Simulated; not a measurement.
A set of 12 reactions (redistribution), with CCSD(T)/CBS values in kJ/mol:

```csv
reaction,ΔE
`O[CH2][ZnH]` + `[CH3][Zn][N](C)C` → `C[N](C)[ZnH]` + `[CH3][Zn][CH2]O`,-1.9
`[SiH3][SiH2][SiH2][SiH2][SiH2][SiH3]` + `[GeH3][NH][GeH3]` → `[SiH3][SiH2][NH][GeH3]` + `[SiH3][SiH2][SiH2][SiH2][GeH3]`,-51.5
`CN[SiH](N)N` + `CO[Si](O)(F)F` → `N[SiH](N)O` + `CN[Si](F)(F)OC`,-8.1
`[BH2][GaH][F]` + `C=C[Si](Cl)(Cl)Cl` → `C=[CH][GaH][F]` + `B[Si](Cl)(Cl)Cl`,14.5
`[CH3][SnH]([CH3])[SiH3]` + `B[SiH2]N[SiH2]F` → `[BH2][SnH]([CH3])[SiH3]` + `C[SiH2]N[SiH2]F`,-40.7
`[Cl][Zr]([Cl])([Cl])[Cl]` + `O[SiH](F)F` → `[OH][Zr]([Cl])([Cl])[Cl]` + `F[SiH](F)Cl`,38.7
`[Cl][Zr]([Cl])([Cl])[Cl]` + `[O]=[V]([OH])([OH])[F]` → `[F][Zr]([Cl])([Cl])[Cl]` + `[O]=[V]([OH])([OH])[Cl]`,-13.7
`[BH2][GeH2][CH2][SiH3]` + `C[SiH](Cl)[SiH2]O` → `B[SiH2][SiH](C)Cl` + `[OH][GeH2][CH2][SiH3]`,60.7
`[F][GeH2][SH]` + `F[SiH]([SiH3])C[SiH3]` → `[F][GeH2][CH2][SiH3]` + `F[SiH]([SiH3])S`,-6.8
`[BH2][GeH2][CH2][SiH3]` + `F[SiH2]C=S` → `[BH2][GeH2][F]` + `[SiH3]C[SiH2]C=S`,63.3
`[F][GeH2][O]C(F)(F)F` + `O[SiH2][SiH](Cl)Cl` → `O[SiH2][GeH2][F]` + `FC(F)(F)O[SiH](Cl)Cl`,-63.6
`[OH][AlH][CH]=S` + `[OH][SbH2]` → `[OH][AlH][OH]` + `S=[CH][SbH2]`,-120.9
```

Gas-phase electronic energies from the program, PBE0-D4/def2-TZVP geometries. CBS: MP2 limit from def2 TZ/QZ plus the TZ coupled-cluster correction, frozen cores. This one scheme is used for every species. DFT in def2-TZVPP. B3LYP here is the variant with VWN-RPA as its local correlation; programs differ in this. Elements past krypton have def2 core potentials. For Ga, Ge, Sb, Sn, V, Zr outer-core shells are correlated without core-valence functions, which leaves a few kJ/mol of doubt a bond. Scalar relativity is left out up to krypton. Each species was taken in one conformer, which may not be the lowest. Close contacts that the SMILES don't draw, and that count in the energies: Cl···B 2.25 Å in `B[SiH2][SiH](C)Cl`.

Problem. Give the mean, mean absolute and largest difference (level minus CCSD(T)/CBS, kJ/mol) for: PBE-D4, r2SCAN-D4, PBE0-D4, B3LYP-D4, ωB97X-V, ωB97M-V, PBE, B3LYP, HF/def2-QZVPP, MP2/def2-QZVPP, SCS-MP2/def2-QZVPP, HF/CBS(def2), MP2/CBS(def2), CCSD/CBS(def2). (Best estimate.)

Solution. The program gave:
```tsv
level	mean	mean absolute	largest
PBE-D4	-2.0	6.5	-25.3
r2SCAN-D4	-1.5	3.0	-11.1
PBE0-D4	-1.2	4.2	-15.9
B3LYP-D4	-0.8	2.2	-12.3
ωB97X-V	-0.6	4.0	-12.4
ωB97M-V	-1.4	3.7	-9.5
PBE	-2.5	5.6	-22.3
B3LYP	-1.6	3.6	-8.9
HF/def2-QZVPP	2.1	9.2	40.3
MP2/def2-QZVPP	-2.5	3.4	-16.9
SCS-MP2/def2-QZVPP	-1.4	2.6	-13.1
HF/CBS(def2)	2.1	9.3	40.4
MP2/CBS(def2)	-2.5	3.5	-16.7
CCSD/CBS(def2)	0.3	1.8	8.8
```

The largest T1 diagnostic in the set is 0.032, for `[O]=[V]([OH])([OH])[F]` (customary mark 0.02).

CCSD(T)/CBS is a level of theory with its own doubt, and the functionals carry their triple-zeta basis error, so these figures describe this set and don't rank the functionals.

Wall times of runs on species here (5 to 20 atoms): PBE-D4/def2-TZVPP single point (46 runs), 0.45 to 6.5 s each on 2 to 4 threads, plus one NVIDIA H100 GPU for 6 of the runs; B3LYP-D4/def2-TZVPP single point (46 runs), 0.6 to 15 s each on 2 to 4 threads, plus one NVIDIA H100 GPU for 6 of the runs; wB97X-V/def2-TZVPP single point (46 runs), 1.1 to 24 s each on 2 to 4 threads, plus one NVIDIA H100 GPU for 6 of the runs; MP2/def2-QZVPP single point (41 runs), 3.5 to 43 s each on 2 to 4 threads, plus one NVIDIA H100 GPU for 7 of the runs; PBE0-D4/def2-TZVP relaxation (46 runs), 2.6 to 75 s each on 2 to 4 threads, plus one NVIDIA H100 GPU for 8 of the runs; PBE0-D4/def2-TZVP vibrational analysis (29 runs), 11 s to 4.1 min each on 2 to 4 threads, plus one NVIDIA H100 GPU for one of the runs. They ran on various AMD EPYC, Arm Neoverse and Intel Xeon processors (where recorded). Some hosts and some GPUs were shared with other jobs. The program was a development build.
